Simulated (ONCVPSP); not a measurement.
## BLYP ONCV dataset for Cu (Z = 29), scalar-relativistic all-electron reference.

ONCVPSP 4.0.1 was run on this input:

```
# ATOM AND REFERENCE CONFIGURATION
# atsym  z   nc   nv     iexc    psfile
  Cu 29.00    3    5  -106131      upf
#
#   n    l    f
    1    0    2.00
    2    0    2.00
    2    1    6.00
    3    0    2.00
    3    1    6.00
    3    2   10.00
    4    0    0.75
    4    1    0.25
#
# PSEUDOPOTENTIAL AND OPTIMIZATION
# lmax
    2
#
#   l,   rc,      ep,       ncon, nbas, qcut
    0    1.05    0.00    4    7   10.10
    1    1.25    0.00    4    7   11.70
    2    1.60    0.00    4    9    9.90
#
# LOCAL POTENTIAL
# lloc, lpopt,  rc(5),   dvloc0
    4    5    0.70    2.00
#
# VANDERBILT-KLEINMAN-BYLANDER PROJECTORs
# l, nproj, debl
    0    2    3.50
    1    3    2.30
    2    1    2.80
#
# MODEL CORE CHARGE
# icmod, fcfact, rcfact
    0    0.00    0.00
#
# LOG DERIVATIVE ANALYSIS
# epsh1, epsh2, depsh
   -6.00    5.00    0.04
#
# OUTPUT GRID
# rlmax, drl
    6.00    0.01
#
# TEST CONFIGURATIONS
# ncnf
    4
# nvcnf
#   n    l    f
    5
    3    0    2.00
    3    1    6.00
    3    2   10.00
    4    0    1.00
    4    1    0.00
#
    5
    3    0    2.00
    3    1    6.00
    3    2   10.00
    4    0    0.00
    4    1    0.00
#
    5
    3    0    2.00
    3    1    6.00
    3    2    9.00
    4    0    0.00
    4    1    0.00
#
    5
    3    0    2.00
    3    1    5.00
    3    2   10.00
    4    0    1.00
    4    1    0.00
#
```

Command:

```bash
oncvpsp.x < Cu.dat > Cu.out
```

The program printed (shortened: citation, most of the input echo, consistency checks and plot data are left out):

```
ONCVPSP  (Optimized Norm-Conservinng Vanderbilt PSeudopotential)
scalar-relativistic version 4.0.1

#   n    l    f        energy (Ha)
    1    0    2.00    -3.2539379E+02
    2    0    2.00    -3.9074011E+01
    2    1    6.00    -3.3735862E+01
    3    0    2.00    -4.2295500E+00
    3    1    6.00    -2.6687481E+00
    3    2   10.00    -2.0587458E-01
    4    0    0.75    -1.8690149E-01
    4    1    0.25    -3.7709874E-02

Reference configufation results
  iterations    41
  all-electron total energy (Ha)   -1.65517249D+03

Begin loop to  construct optimized pseudo wave functions
and semi-local pseudopoentials for all angular momenta

Calculating optimized projector #   1

 for l=   0

    Fraction of norm inside rc  0.891510
    Optimizing pswf for qcut=  10.11 a_B^-1,  ecut=  51.13 Ha
    Residual kinetic energy error=  1.17D-04 Ha

    Energy error per electron        Cutoff
         Ha          eV             Ha
         0.01000     0.27211       33.16
         0.00100     0.02721       43.12
         0.00010     0.00272       53.61
         0.00001     0.00027      114.66

Calculating optimized projector #   2

 for l=   0

    Fraction of norm inside rc  0.024353
    Optimizing pswf for qcut=  10.11 a_B^-1,  ecut=  51.13 Ha
    Residual kinetic energy error=  3.09D-05 Ha

    Energy error per electron        Cutoff
         Ha          eV             Ha
         0.01000     0.27211       10.89
         0.00100     0.02721       35.76
         0.00010     0.00272       46.18
         0.00001     0.00027       72.38

   Wellstate for l =  1  n =  5
     eigenvalue =   2.2623
     asymptotic potential =   2.7623
     half-point radius =  2.8086

Calculating optimized projector #   1

 for l=   1

    Fraction of norm inside rc  0.930533
    Optimizing pswf for qcut=  11.72 a_B^-1,  ecut=  68.63 Ha
    Residual kinetic energy error=  1.96D-07 Ha

    Energy error per electron        Cutoff
         Ha          eV             Ha
         0.01000     0.27211       35.77
         0.00100     0.02721       45.25
         0.00010     0.00272       53.05
         0.00001     0.00027       59.47

Calculating optimized projector #   2

 for l=   1

    Fraction of norm inside rc  0.008505
    Optimizing pswf for qcut=  11.72 a_B^-1,  ecut=  68.63 Ha
    Residual kinetic energy error=  7.36D-09 Ha

    Energy error per electron        Cutoff
         Ha          eV             Ha
         0.01000     0.27211       17.14
         0.00100     0.02721       29.00
         0.00010     0.00272       39.56
         0.00001     0.00027       48.66

Calculating optimized projector #   3

 for l=   1

    Fraction of norm inside rc  0.072959
    Optimizing pswf for qcut=  11.72 a_B^-1,  ecut=  68.63 Ha
    Residual kinetic energy error=  7.80D-08 Ha

    Energy error per electron        Cutoff
         Ha          eV             Ha
         0.01000     0.27211       29.24
         0.00100     0.02721       39.91
         0.00010     0.00272       49.17
         0.00001     0.00027       56.84

Calculating optimized projector #   1

 for l=   2

    Fraction of norm inside rc  0.843767
    Optimizing pswf for qcut=   9.89 a_B^-1,  ecut=  48.94 Ha
    Residual kinetic energy error=  1.39D-05 Ha

    Energy error per electron        Cutoff
         Ha          eV             Ha
         0.01000     0.27211       33.55
         0.00100     0.02721       39.32
         0.00010     0.00272       43.86
         0.00001     0.00027       76.85

Construct Vanderbilt / Kleinmman-Bylander projectors

B matrix Hermiticity error, ll=   0
   1   2    4.4055E-04

  Orthonormal projector coefficients  2.2673E+01  3.6957E+00

B matrix Hermiticity error, ll=   1
   1   2    1.3224E-04
   1   3   -6.4569E-04
   2   3    4.1827E-05

  Orthonormal projector coefficients  1.0383E+01  1.9039E+00  9.7341E-02

Pseudoatom total energy -187.702513

Diagnostic tests using Vanderbilt-Kleinman-Bylander pseudopotentials
  1 or more projectors used as specified by nproj input data

   l    rcore       rmatch      e in        delta e   norm test  slope test

   0   1.0520890   1.0840327  -4.2295500  -0.0000008   1.0002305   1.0002306
   0   1.0520890   1.0840327  -0.1869015   0.0000082   1.0000813   1.0000688

   1   1.2513936   1.2893886  -2.6687481   0.0000189   1.0002030   1.0002114
   1   1.2513936   1.2893886  -0.0377099   0.0000024   1.0000907   1.0000674
   1   1.2513936   1.2893886   2.2622901   0.0001603   1.0003194   1.0003194

   2   1.6088262   1.6576736  -0.2058746  -0.0000016   0.9999987   1.0000058

 Testing for bound ghosts
   n   l    E NL Schr. Eq   E Basis Diag.   E Cutoff

   1   0       -4.229551       -4.229530    171.09
   2   0       -0.186893        0.166891    171.09

   2   1       -2.668729       -2.668716    194.13
   3   1       -0.037707        0.298274    194.13

   3   2       -0.205876       -0.204200    133.23

 Testing for highly-localized positive-energy ghosts
       l    <radius>/rc     E Basis Diag.   E Cutoff

       0        0.979371       21.551611    171.09  WARNING - GHOST(+)

Test configuration 0

   n   l     f        eae           eps        diff
   1   0  2.0000 -325.39378979
   2   0  2.0000  -39.07401148
   2   1  6.0000  -33.73586207
   3   0  2.0000   -4.22954999   -4.22955082   -8.21D-07
   3   1  6.0000   -2.66874813   -2.66872927    1.89D-05
   3   2 10.0000   -0.20587458   -0.20587623   -1.65D-06
   4   0  0.7500   -0.18690149   -0.18689332    8.17D-06
   4   1  0.2500   -0.03770987   -0.03770746    2.41D-06

    Total energies and differences
      AE_ref= -1.65517249D+03  AE_tst= -1.65517249D+03  dif=  0.00D+00
      PS_ref= -1.87702513D+02  PS_tst= -1.87702513D+02  dif= -2.80D-11
      PSP excitation error=  2.80D-11

Test configuration 1

   n   l     f        eae           eps        diff
   1   0  2.0000 -325.37190320
   2   0  2.0000  -39.05350137
   2   1  6.0000  -33.71524407
   3   0  2.0000   -4.20768032   -4.20780070   -1.20D-04
   3   1  6.0000   -2.64672832   -2.64685875   -1.30D-04
   3   2 10.0000   -0.18404156   -0.18397109    7.05D-05
   4   0  1.0000   -0.17091160   -0.17097274   -6.11D-05

    Total energies and differences
      AE_ref= -1.65517249D+03  AE_tst= -1.65520916D+03  dif= -3.67D-02
      PS_ref= -1.87702513D+02  PS_tst= -1.87739177D+02  dif= -3.67D-02
      PSP excitation error= -7.28D-06

Test configuration 2

   n   l     f        eae           eps        diff
   1   0  2.0000 -325.69308777
   2   0  2.0000  -39.36526773
   2   1  6.0000  -34.02782829
   3   0  2.0000   -4.52800291   -4.52740840    5.95D-04
   3   1  6.0000   -2.96808945   -2.96727804    8.11D-04
   3   2 10.0000   -0.50424487   -0.50467303   -4.28D-04

    Total energies and differences
      AE_ref= -1.65517249D+03  AE_tst= -1.65490495D+03  dif=  2.68D-01
      PS_ref= -1.87702513D+02  PS_tst= -1.87435196D+02  dif=  2.67D-01
      PSP excitation error=  2.27D-04

Test configuration 3

psatom: WARNING lschvkbb convergence error n,l,iter=   3   1   3
ea(ii),et,emin,emax -3.770746E-02 -4.147821E-02 -4.147821E-02 -4.147821E-02
run_config: WARNING for fully non-local PS atom, stg. 1
 WARNING no output for configuration 4

Test configuration 4

   n   l     f        eae           eps        diff
   1   0  2.0000 -326.11508735
   2   0  2.0000  -39.67263385
   2   1  6.0000  -34.34791567
   3   0  2.0000   -4.78689813   -4.82430484   -3.74D-02
   3   1  5.0000   -3.22121450   -3.25153924   -3.03D-02
   3   2 10.0000   -0.72135024   -0.72705736   -5.71D-03
   4   0  1.0000   -0.50746170   -0.50770902   -2.47D-04

    Total energies and differences
      AE_ref= -1.65517249D+03  AE_tst= -1.65229083D+03  dif=  2.88D+00
      PS_ref= -1.87702513D+02  PS_tst= -1.84805653D+02  dif=  2.90D+00
      PSP excitation error= -1.52D-02
```

The run took about 5.2 s on one core of a shared server CPU.
